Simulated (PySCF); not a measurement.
Substituent effects on chemical shifts

Parent skeleton `[CH3:1][N:2]1[CH2:3][SiH:4]([Cl:5])[CH2:6][SiH2:7]1`; one hydrogen on atom 7 is replaced by X. Hydrogens on one atom are averaged.

- shielding tensors at PBE0/pcSseg-1 (GIAO)
- geometry: GFN2-xTB
- program: PySCF 2.14
- fast rotation and ring inversion assumed for equivalent nuclei, no solvent, no relativistic terms, a single conformation

Referencing at the same level of theory: 13C (σref 186.93), 29Si (σref 349.16), 1H (σref 31.72) against TMS; 15N (σref 267.73) against NH3; 35Cl (σref 949.78) vs HCl.

**Question.** Give δ (ppm) for X = CH2CN, C2H5, NH2, NHCH3, CN, ethynyl, CH3, NHSiH3.

**Answer.** 
```
      X                          SMILES    C1    N2    C3   Si4    Cl5    C6    Si7  H(C1)  H(C3)
  CH2CN    CN1C[Si@@H](Cl)C[Si@@H]1CC#N  40.5  36.0  49.2  10.7   -5.6   1.6   -9.4   2.98   2.57
   C2H5      CC[Si@@H]1C[Si@@H](Cl)CN1C  40.4  31.9  49.2  11.1   -9.7  -0.7    0.4   2.59   2.52
    NH2        CN1C[Si@@H](Cl)C[Si@H]1N  39.0  46.7  47.1  10.9  -10.3   1.1  -16.2   2.60   2.56
  NHCH3      CN[Si@@H]1C[Si@@H](Cl)CN1C  40.4  32.2  48.6  11.6   -7.8   2.5   -9.0   2.56   2.53
     CN      CN1C[Si@@H](Cl)C[Si@H]1C#N  39.9  27.2  46.8  16.0   -7.8   1.5  -33.1   2.81   2.58
ethynyl      C#C[Si@@H]1C[Si@H](Cl)CN1C  40.4  31.2  48.0  16.2   -4.9   2.2  -31.3   2.74   2.56
    CH3        CN1C[Si@@H](Cl)C[Si@H]1C  40.0  31.1  48.4  15.4   -8.7   1.8   -3.3   2.62   2.52
 NHSiH3  CN1C[Si@@H](Cl)C[Si@H]1N[SiH3]  39.7  37.5  47.4  13.6   -7.6   3.6   -7.7   2.73   2.50
```

**Question.** Which position responds most, and to which substituents?

**Answer.** Si7: from -33.1 ppm with CN to 0.4 ppm with C2H5.

Experimental scales use liquid or dissolved standards, which lie at an offset from isolated NH3 (liquid NH3: subtract about 20 ppm). Unscaled 15N shifts of sp2 nitrogen come out 20 to 40 ppm too high even then.

Timing: 8 timed runs behind this (PBE0/pcSseg-1 NMR shielding; inputs of 18 to 23 atoms) needed 47 to 88 s of wall time each (median 69 s), on one thread of Arm Neoverse V1. The hosts were shared with other jobs, which can slow a run.
